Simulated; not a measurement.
Species: the samarium ion Sm+. Configuration: [Xe] 4f6 6s1. All-electron calculation, Dirac Kohn-Sham, PBEsol, spin-unpolarised, spherical densities, finite nucleus; open shells fill j = l - 1/2 first; Fermi nuclear charge, rms radius 5.0819 fm. Program: a radial shooting solver on a logarithmic mesh with Libxc functionals.

Normalised radial functions P(r) = r R(r) (large component), r in bohr:

r,5s1/2,6s1/2
0.00128,0.0485,0.0162
0.002036,0.0696,0.0232
0.003213,0.0961,0.0321
0.00511,0.1265,0.0422
0.008062,0.1506,0.0503
0.01272,0.1492,0.0498
0.02023,0.0890,0.0297
0.03192,-0.0497,-0.0166
0.05036,-0.2131,-0.0711
0.08009,-0.2051,-0.0683
0.1264,0.1233,0.0416
0.201,0.3533,0.1172
0.3171,-0.1492,-0.0527
0.5003,-0.5091,-0.1636
0.7957,0.3584,0.1402
1.255,0.9962,0.2547
1.981,0.5678,-0.1900
3.15,0.1019,-0.5741
4.97,0.0047,-0.4199
7.904,0.0000,-0.0988
12.47,0.0000,-0.0054

5s1/2: eigenvalue -49.315 eV, 4 radial nodes at r = 0.0278, 0.110, 0.289, 0.686 bohr, <r> = 1.41 bohr, 90 % of the charge inside 2.04 bohr. 6s1/2: eigenvalue -8.405 eV, 5 radial nodes at r = 0.0278, 0.110, 0.287, 0.669, 1.69 bohr, <r> = 3.90 bohr, 90 % of the charge inside 5.65 bohr.

Run time: the run behind this needed 0.21 s of wall time on one thread (processor not recorded).
